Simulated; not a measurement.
Reactions of `[F][GeH2][AlH2]`.

Computed with an electronic-structure code on PBE0-D4/def2-TZVP structures; ΔE is electronic, products minus reactants. CBS: MP2 limit from def2 TZ/QZ plus the TZ coupled-cluster correction, frozen cores. This one scheme is used for every species. Functionals use def2-TZVPP. def2 core potentials past Kr. For Ge, I, Sn outer-core shells are correlated without core-valence functions, which leaves a few kJ/mol of doubt a bond. Scalar relativity is left out up to krypton. One conformer a species, not always the lowest.

```tsv
reaction	ωB97X-V (eV)
`[F][GeH2][AlH2]` + `[SiH3][SnH2][Cl]` → `[F][GeH]([AlH2])[SiH3]` + `[Cl][SnH3]`	0.11
`[F][GeH2][AlH2]` + `[NH2][AlH2]` → `[NH2][AlH][GeH2][F]` + `[AlH3]`	-0.05
`[F][GeH2][AlH2]` + H–F → `[F][GeH2][F]` + `[AlH3]`	-0.56
`[F][GeH2][AlH2]` + `NC[SiH3]` → `[NH2][GeH2][F]` + `[AlH2][CH2][SiH3]`	-1.12
`[F][GeH2][AlH2]` + `FC[SiH3]` → `F[CH]([AlH2])[SiH3]` + `[F][GeH3]`	0.31
`[F][GeH2][AlH2]` + H₂O → `[OH][GeH2][F]` + `[AlH3]`	-0.25
`[F][GeH2][AlH2]` + `FCBI` → `FC[BH][GeH2][AlH2]` + `FI`	2.83
`[F][GeH2][AlH2]` + `N=CCl` → `N=[CH][AlH2]` + `[F][GeH2][Cl]`	-0.84
```

(1) Give the CCSD(T)/CBS values in the same order. (An estimate is asked.)

Largest T1 diagnostic: 0.013, for `FC[BH][GeH2][AlH2]`.

Results:

(1) The calculation gave: 0.14, -0.05, -0.43, -1.18, 0.33, -0.17, 2.82, -0.87 eV.

Wall times of runs on species here (2 to 12 atoms): PBE0-D4/def2-TZVPP single point (23 runs), 0.15 to 5.5 s each; PBE0-D4/def2-TZVP vibrational analysis (21 runs), 0.8 s to 3 min each. They ran on 2 to 4 threads of various AMD EPYC, Arm Neoverse and Intel Xeon processors (where recorded). Some hosts were shared, and the program was a development build.
